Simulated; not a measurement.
Species: the astatine ion At3+. Configuration: [Hg] 6p2.

Calculated with a radial shooting solver on a logarithmic mesh with Libxc functionals: scalar-relativistic Kohn-Sham, MS2 meta-GGA, spin-unpolarised, spherical densities, finite nucleus; meta-GGA in the generalised Kohn-Sham scheme; Fermi nuclear charge, rms radius 5.5391 fm.

Energy parts (eV):
part                       energy
total                  -621979.67
kinetic                 710142.57
electron-nucleus      -1555686.56
Hartree                 234684.57
exchange-correlation    -11120.25

Orbitals (lengths in bohr, moments of r in powers of bohr; <r^-3> diverges for s and p1/2):
orbital  occ.  eigenvalue (eV)   <1/r>  <r^-3>
1s          2        -95949.68   107.2       -
2s          2        -17431.76   25.23       -
2p          6        -14828.12   21.86   34160
3s          2        -4281.693   9.344       -
3p          6        -3541.044   8.374    8034
3d         10        -2819.910   7.831   951.5
4s          2        -1035.317   4.037       -
4p          6        -792.2444   3.613    2014
4d         10        -521.0303   3.256   213.5
4f         14        -225.2412   2.882   44.96
5s          2        -217.4450   1.732       -
5p          6        -147.8883   1.495   402.8
5d         10         -69.9035   1.177   31.09
5f          0         -13.1439  0.4655  0.8811
6s          2         -47.1111  0.6946       -
6p          2         -32.2843  0.5606   55.91
6d          0         -17.3498  0.3896   3.281
7s          0         -17.3044  0.3251       -

The highest occupied level is 6p at -32.284 eV. The density falls to 0.001 e/bohr^3 at r = 3.76 bohr.

The run behind this took 0.2 s (wall time) on one thread (processor not recorded).
